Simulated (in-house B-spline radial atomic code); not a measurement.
Configurations of Bk⁵⁺, with energies counted from [Rn] (5f5/2)6. Method: Dirac-Hartree-Fock, average of each configuration as written, Fermi nucleus of rms radius 5.81532 fm. Calculated with an all-electron radial atomic-structure program (B-spline basis). Energies include first-order Breit, QED and recoil terms.

Occupations are held fixed; configurations that lie above the ionisation limit could autoionise.

| configuration | E - E(ref) (eV) | highest orbital | its <r> (bohr) |
| --- | --- | --- | --- |
| [Rn] (5f5/2)3 (5f7/2)3 | 8.5278 | 5f7/2 | 1.076 |
| [Rn] (5f5/2)2 (5f7/2)4 | 10.063 | 5f7/2 | 1.074 |
| [Xe] 4f14 5d10 (5f5/2)1 (5f7/2)6 6s2 (6p1/2)2 (6p3/2)3 | 24.733 | 5f7/2 | 1.09 |
| [Rn] (5f5/2)5 (10p3/2)1 | 61.398 | 10p3/2 | 11.12 |
| [Xe] 4f14 5d10 (5f5/2)4 (5f7/2)2 6s2 (6p1/2)2 (6p3/2)3 (9g9/2)1 | 80.94 | 9g9/2 | 18.04 |
| [Xe] 4f14 5d10 (5f5/2)4 (5f7/2)2 6s2 (6p1/2)2 (6p3/2)3 (10g9/2)1 | 82.12 | 10g9/2 | 22.72 |
| [Xe] 4f14 (5d3/2)3 (5d5/2)6 (5f5/2)6 6s2 6p6 (8g9/2)1 | 203.52 | 8g9/2 | 13.84 |

(1) Order these further configurations by energy, lowest first.
A. [Xe] (4f5/2)5 (4f7/2)8 5d10 (5f7/2)6 6s2 6p6 7s1
B. [Xe] 4f14 (5d3/2)4 (5d5/2)5 (5f5/2)6 (5f7/2)1 6s2 6p6
C. [Rn] (5f7/2)6
D. [Xe] (4f5/2)5 (4f7/2)8 5d10 (5f5/2)6 6s2 6p6 (9p1/2)1
E. [Xe] 4f14 (5d3/2)4 (5d5/2)5 (5f7/2)6 6s2 6p6 9s1

(2) How far above the reference does [Rn] (5f5/2)5 (5f7/2)1 lie?

(3) How far above the reference does [Xe] 4f14 5d10 (5f5/2)1 (5f7/2)5 6s2 (6p1/2)2 (6p3/2)3 (8d3/2)1 lie?

Results:

(1) C (11.165 eV), B (121.77 eV), E (191.34 eV), A (550.64 eV), D (572.26 eV).

(2) 3.4945 eV; its least bound orbital is 5f7/2 with <r> = 1.08 bohr.

(3) 74.283 eV; its least bound orbital is 8d3/2 with <r> = 6.451 bohr.

Time and hardware: 15 timed runs behind this took 1.6 to 4.2 s of wall time each (median 1.9 s), on one thread (processor not recorded).
